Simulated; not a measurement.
`C[SiH](Cl)[SiH2]F` → `C[SiH2]Cl` + `F[SiH]` at 600 K and 1 bar (silylene formation by 1,1-elimination).

Gas-phase electronic energies from the program, PBE0-D4/def2-TZVP geometries. CCSD(T)/CBS is the MP2 limit (def2-TZVPP, def2-QZVPP) plus CCSD(T) − MP2 in def2-TZVPP, frozen cores. This one scheme is used for every species. Each species was taken in one conformer, which may not be the lowest.

```csv
species,CCSD(T)/CBS energy (Eh),H − E (kJ/mol),S (J/(mol·K))
`C[SiH](Cl)[SiH2]F`,-1179.51308,247.8,488.4
`C[SiH2]Cl`,-789.97638,190.0,364.9
`F[SiH]`,-389.46371,45.2,268.7
```

H − E and S are ideal-gas, rigid-rotor, harmonic terms from PBE0-D4/def2-TZVP, for one conformer and one mirror image of each species. 1 Eh = 2625.50 kJ/mol, R = 8.31446 J/(mol·K).

Question: By hand: ΔE, ΔH, ΔS and ΔG.

Answer: ΔE = (-789.97638) + (-389.46371) − (-1179.51308) = 0.07299 Eh = 191.6 kJ/mol. Δ(H − E) = 190.0 + 45.2 − 247.8 = -12.6, so ΔH = 179.0 kJ/mol. ΔS = 364.9 + 268.7 − 488.4 = 145.2 J/(mol·K). ΔG = 179.0 − 600 × (145.2)/1000 = 91.9 kJ/mol.

Question: By hand: the equilibrium constant, and the temperature at which ΔG would vanish if ΔH and ΔS stayed fixed.

Answer: log₁₀ K = −ΔG/(RT ln 10) = -8.0. ΔG = 0 at ΔH/ΔS = 1233 K.

The number of gas molecules changes by +1, which sets the sign of ΔS. A doubt of 5 kJ/mol in ΔE shifts log₁₀ K by 0.4 here. Other conformers and mirror images would add mixing entropy, several J/(mol·K) or more a flexible species. Modes under 60 cm⁻¹, often nearly free rotors, make the harmonic entropy too high. These are equilibria of isolated gas molecules and say nothing of rates. Largest T1 diagnostic: 0.015 (customary marks: 0.02 for closed shells, 0.045 for open ones).

Wall-clock times of runs on species here (3 to 11 atoms): PBE0-D4/def2-TZVPP single point (3 runs), 0.4 to 4.8 s each; PBE0-D4/def2-TZVP relaxation (3 runs), 3 to 37 s each; MP2/def2-QZVPP single point (2 runs), 19 to 27 s each; PBE0-D4/def2-TZVP vibrational analysis (3 runs), 3.7 s to 3.8 min each. They ran on 2 to 4 threads of Arm Neoverse V1 (where recorded). Some hosts were shared, and the program was a development build.
